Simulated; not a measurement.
A structure relaxed at PBE-D4/def2-SVP, charge 0, singlet:

| atom | x (Å) | y (Å) | z (Å) |
| --- | --- | --- | --- |
| Br1 | -0.944 | -1.549 | -1.677 |
| Br2 | 0.946 | 1.544 | 1.685 |
| Br3 | -2.286 | 0.767 | 0.584 |
| Br4 | 2.289 | -0.761 | -0.588 |
| C5 | -0.882 | 1.752 | -2.473 |
| C6 | -0.494 | 3.102 | -3.059 |
| C7 | 1.036 | 3.084 | -2.937 |
| C8 | 1.247 | 2.435 | -1.577 |
| C9 | 0.193 | -2.905 | 1.221 |
| C10 | 0.247 | -3.511 | 2.616 |
| C11 | -0.798 | -2.680 | 3.375 |
| C12 | -0.552 | -1.279 | 2.833 |
| O13 | 0.130 | 1.494 | -1.445 |
| O14 | -0.127 | -1.493 | 1.447 |
| Ti15 | 0.002 | 0.001 | 0.001 |
| H16 | -1.869 | 1.719 | -1.972 |
| H17 | -0.822 | 0.919 | -3.206 |
| H18 | -0.852 | 3.218 | -4.100 |
| H19 | -0.925 | 3.927 | -2.453 |
| H20 | 1.485 | 2.462 | -3.739 |
| H21 | 1.494 | 4.092 | -2.988 |
| H22 | 2.180 | 1.848 | -1.472 |
| H23 | 1.173 | 3.150 | -0.731 |
| H24 | 1.144 | -2.936 | 0.655 |
| H25 | -0.616 | -3.326 | 0.588 |
| H26 | 0.022 | -4.595 | 2.603 |
| H27 | 1.254 | -3.374 | 3.062 |
| H28 | -1.824 | -3.019 | 3.124 |
| H29 | -0.681 | -2.723 | 4.475 |
| H30 | -1.442 | -0.620 | 2.802 |
| H31 | 0.274 | -0.745 | 3.349 |

Question: Give its formula, name or SMILES and point group.

Answer: trans-Ti(THF)2Br4 (C8H16Br4O2Ti). Point group D2 (tolerance 0.1 Å).

Question: Summarise the bond lengths by kind (pairs closer than 1.2 times the sum of covalent radii, bridged metal pairs left out).

Answer: 6 × C–C 1.52 to 1.54 Å; 4 × C–O 1.47 Å; 4 × Br–Ti 2.47 to 2.48 Å; 2 × O–Ti 2.08 Å; 16 × C–H 1.11 Å. The metal has 6 neighbours: Br 2.47 Å, Br 2.47 Å, Br 2.48 Å, Br 2.48 Å, O 2.08 Å, O 2.08 Å.

Time and hardware: the PBE-D4/def2-SVP relaxation behind this (31 atoms in its input) took 22 s of wall time on one NVIDIA H100 GPU, with 2 threads of AMD EPYC 7R13. Command: `dft run in.yaml --threads 2 --pin off --events-out ev --progress --plain --max-ram 22528MiB --backend cuda --devices 0, --max-vram 18GiB`. The host and GPU were shared with other jobs. The program was a development build.
